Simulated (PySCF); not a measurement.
Computed shifts of a molecule C6H6O, PBE0/pcSseg-1 (PySCF), GIAO, gas phase, equivalent atoms averaged, in ppm (number of nuclei): ¹³C: 162.2 (1), 122.9 (1), 85.8 (1), 84.5 (1), 76.0 (1), 20.1 (1). ¹H: 7.05 (1), 5.61 (1), 5.34 (1), 3.38 (2), 2.11 (1). References: ¹³C against TMS (σ = 186.3 ppm); ¹⁷O against H2O (σ = 334.2 ppm); ¹H against TMS (σ = 31.56 ppm), references at their B3LYP-D3(BJ)/def2-TZVP geometries, non-relativistic. Coordinates come from a B3LYP-D3(BJ)/def2-SVP optimisation. The values are those of a single conformer.

Question: Pick the molecule that these values belong to.
A. CC#C[C@@H]1C=CO1
B. C#CCC1=COC1
C. C#CC1=CCCO1
D. C#C[C@@H]1CC=CO1

Answer: B, C#CCC1=COC1
